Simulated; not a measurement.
All-electron atom: Pm32+ in [Ar] 3d10 4s1. Calculated with a radial shooting solver on a logarithmic mesh with Libxc functionals: Dirac Kohn-Sham, PBEsol, spin-unpolarised, spherical densities, finite nucleus; Fermi nuclear charge, rms radius 4.962 fm.

Normalised radial functions P(r) = r R(r) (large component), r in bohr:

```
   r/bohr * 2p3/2 (the largest magnitude, 3.26, reaches the edge; | marks zero)
 0.003104 |*
 0.003946 |*
 0.005016 | *
 0.006377 |  *
 0.008106 |    *
  0.01031 |      *
   0.0131 |          *
  0.01665 |               *
  0.02117 |                     *
  0.02691 |                            *
  0.03421 |                                     *
  0.04384 |                                              *
  0.05574 |                                                    *
  0.07085 |                                                      *
  0.09007 |                                                  *
   0.1145 |                                         *
   0.1456 |                            *
   0.1851 |               *
   0.2352 |      *
   0.2991 | *
   0.3802 *
   0.4872 *
   0.6193 *
   0.7873 *
    1.001 *
    1.272 *
    1.617 *
```

2p3/2: eigenvalue -7567.9 eV, 0 radial nodes, <r> = 0.0887 bohr, 90 % of the charge inside 0.144 bohr.

The calculation behind this needed 0.11 s of wall time on one thread (processor not recorded).
